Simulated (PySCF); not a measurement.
The dipole of In(OMe2)Cl3, `C[O](C)->[In]([Cl])([Cl])[Cl]` from its density and from atomic charges.

Coordinates (PBE0-D3(BJ)/def2-SVP, Å) and charges (e) from the PBE0/pcSseg-1 (def2-TZVP on In) density (PySCF):

```
atom       x       y       z  Mulliken  ESP-fitted
 In1   0.394  -0.325  -1.921   +0.8908     +0.6391
  O2   0.140  -0.270   0.326   -0.6158     -0.1601
  C3  -1.168  -0.517   0.825   -0.0559     -0.2808
  C4   0.857   0.741   1.018   -0.0556     -0.2471
  H5  -1.583  -1.346   0.238   +0.1695     +0.1503
  H6  -1.801   0.378   0.710   +0.1366     +0.1440
  H7  -1.108  -0.807   1.886   +0.1350     +0.1668
  H8   0.344   1.713   0.925   +0.1366     +0.1362
  H9   0.954   0.464   2.079   +0.1356     +0.1599
 H10   1.853   0.798   0.559   +0.1679     +0.1383
Cl11   2.730  -0.222  -2.027   -0.3417     -0.2726
Cl12  -0.804   1.655  -2.289   -0.3583     -0.2966
Cl13  -0.777  -2.312  -2.307   -0.3446     -0.2774
```

Q: What dipole does each set of charges give (1 e·Å = 4.803 D), and what does the density give?

A: The full density gives (-0.83, 0.71, 5.21) D, 5.33 D in size; dipole vectors point from the negative to the positive end.

| scheme | μx | μy | μz | size (D) | share of the full size (%) | angle to the full dipole (°) |
| --- | --- | --- | --- | --- | --- | --- |
| Mulliken | -1.30 | 1.39 | 5.70 | 6.01 | 113 | 7 |
| ESP-fitted | -0.82 | 0.69 | 5.27 | 5.37 | 101 | 0 |

Q: Which set comes closest?

A: Length of the difference vector: ESP-fitted 0.06 D, Mulliken 0.96 D. Closest: ESP-fitted. 

Q: With the origin at the mean of the coordinates, (0.002, -0.004, 0.002) Å, which are the largest single terms, by size, of the Mulliken dipole along the direction of the full one?

A: In1 -8.50, Cl13 +4.05, Cl11 +4.01, Cl12 +3.26, H9 +1.27 D; all 13 atoms together +5.97 D. The single terms depend on the origin, their sum doesn't.

Q: Give the size of the full dipole in other units.

A: 5.33 D = 2.095 au = 1.109 e·Å = 17.76 × 10⁻³⁰ C·m.

Geometry: PBE0-D3(BJ)/def2-SVP; no solvent, vibrations or thermal averaging. Atoms past krypton carry effective core potentials; spin–orbit coupling is left out.

The run behind these numbers computed NMR shieldings as well. On one thread, Arm Neoverse V2 (aarch64), no GPU (shared host), this took 36 s (with the writing of density and orbital grids) and 1.1 GiB of memory at its peak.
